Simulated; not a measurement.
Reactions of C$_{2}$H$_{7}$BOS, SMILES `BOCCS`.

Gas-phase electronic energies from the program, PBE0-D4/def2-TZVP geometries. CBS: MP2 limit from def2 TZ/QZ plus the TZ coupled-cluster correction, frozen cores. This one scheme is used for every species. DFT in def2-TZVPP. For Ge outer-core shells are correlated without core-valence functions, which leaves a few kJ/mol of doubt a bond. Scalar relativity is left out up to krypton. One conformer a species, not always the lowest.

| reaction | CCSD(T)/CBS(def2) (kcal/mol) |
| --- | --- |
| `BOCCS` + H₂S → `SCCS` + `BO` | ? |
| `BOCCS` + NH₃ → `BOCN` + CH₃SH | 4.6 |
| `BOCCS` + CH₃SH → `CSCS` + `BOC` | 2.9 |
| `BOCCS` + CH₃OH → `BOCCO` + CH₃SH | -0.7 |
| `BOCCS` + `C[N]([SiH3])[GeH3]` → `B[N](C)[GeH3]` + `[SiH3]OCCS` | -9.6 |
| `BOCCS` + `[NH2][GeH3]` → `SC[NH][GeH3]` + `BOC` | 9.1 |
| `BOCCS` + fluoromethane → `FCCCS` + `BO` | ? |

(1) Fill in the missing values. (Estimate.)

Largest T1 diagnostic: 0.014, for `BO`.

## Answers

(1) The calculation gave: `BOCCS` + H₂S → `SCCS` + `BO`: -7.5 kcal/mol; `BOCCS` + fluoromethane → `FCCCS` + `BO`: -13.1 kcal/mol.

Wall times of runs on species here: PBE0-D4/def2-TZVP vibrational analysis (15 runs), 2.9 s to 9.5 min each. They ran on 2 to 4 threads of various AMD EPYC, Arm Neoverse and Intel Xeon processors (where recorded), plus one NVIDIA H100 GPU for one of the runs. Some shared hosts and GPUs; development build.
